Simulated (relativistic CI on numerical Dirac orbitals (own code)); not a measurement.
Radial Dirac CI calculation of Lv87+.

Command:

```sh
python run_levels.py task.json out
```

Input:

```
atom Lv  Z=116  charge=87  electrons=29
nucleus A=293  rms_radius_fm=6.1226
hamiltonian dirac-coulomb  breit=on  qed=on  c_scale=1
orbitals kli  potential=per-configuration
slater_scale 1
correlation none
mixing on
grid step=0.0125 r_max=2
scf mixing=0.4 start=green max_iterations=150 tolerance=2e-08 node_fill=0.01
configurations
  [Ar] 3d10 4s
  [Ar] 3d10 4p
  [Ar] 3d10 4d
end
```

Output:

```
SCF 1: [Ar] 3d10 4s
 iter      energy (Ha)   residual   last orbital (Ha)
    1    -43603.735475   9.41e+00   -436.66591
    2    -43781.809466   5.48e+00   -392.18584
    3    -43870.603986   2.12e-01   -335.86908
    4    -43870.843789   9.57e-02   -335.82733
    5    -43870.882837   4.93e-04   -335.13506
    6    -43870.882782   2.55e-05   -335.13424
    7    -43870.882779   8.46e-06   -335.13385
    8    -43870.882779   1.37e-07   -335.13390
    9    -43870.882779   8.76e-08   -335.13390
   10    -43870.882779   6.65e-11   -335.13389
SCF 2: [Ar] 3d10 4p
 iter      energy (Ha)   residual   last orbital (Ha)
    1    -43565.106104   9.41e+00   -371.40747
    2    -43743.677029   5.48e+00   -332.03450
    3    -43832.684063   2.12e-01   -282.92693
    4    -43832.919628   9.44e-02   -282.78395
    5    -43832.957890   5.55e-04   -282.19289
    6    -43832.957831   2.79e-05   -282.19218
    7    -43832.957828   8.56e-06   -282.19183
    8    -43832.957828   1.34e-07   -282.19187
    9    -43832.957828   8.62e-08   -282.19186
   10    -43832.957828   9.66e-11   -282.19186
SCF 3: [Ar] 3d10 4d
 iter      energy (Ha)   residual   last orbital (Ha)
    1    -43533.100365   9.41e+00   -355.58084
    2    -43712.454195   5.48e+00   -314.54296
    3    -43801.769966   2.13e-01   -263.91735
    4    -43802.014125   9.53e-02   -263.81014
    5    -43802.052066   6.06e-04   -263.19291
    6    -43802.052037   3.07e-04   -263.19258
    7    -43802.052006   8.23e-06   -263.19206
    8    -43802.052006   1.04e-07   -263.19211
    9    -43802.052006   1.02e-07   -263.19211
   10    -43802.052006   1.85e-10   -263.19211
orbital energies (Ha): 2p1/2 -1822.7674  2p3/2 -1331.4647  3s -672.4531  3p1/2 -656.1313  3p3/2 -531.3396  3d3/2 -505.8887  3d5/2 -485.0247  4s -335.1339
configuration averages (Ha): Dirac-Coulomb, Breit, QED
  4s                          -43870.882779   83.408554   63.594715
  4p                          -43832.957828   83.406054   63.336069
  4d                          -43802.052006   83.137977   63.246478
levels: no., configuration, term, J, E (cm-1), weight
   1 4s                     2S   1/2              0.0  1.00
   2 4p                     2P*  1/2        1741608.3  1.00
   3 4p                     2P*  3/2       11528547.8  1.00
   4 4d                     2D   3/2       13958620.9  1.00
   5 4d                     2D   5/2       15645530.4  1.00
lowest total energy -43723.879511 Ha
end: converged
```

Against the reference input this run has: node fill of the KLI weights 0.01. The reference run ends at -43723.896114 Ha with Breit and QED terms.
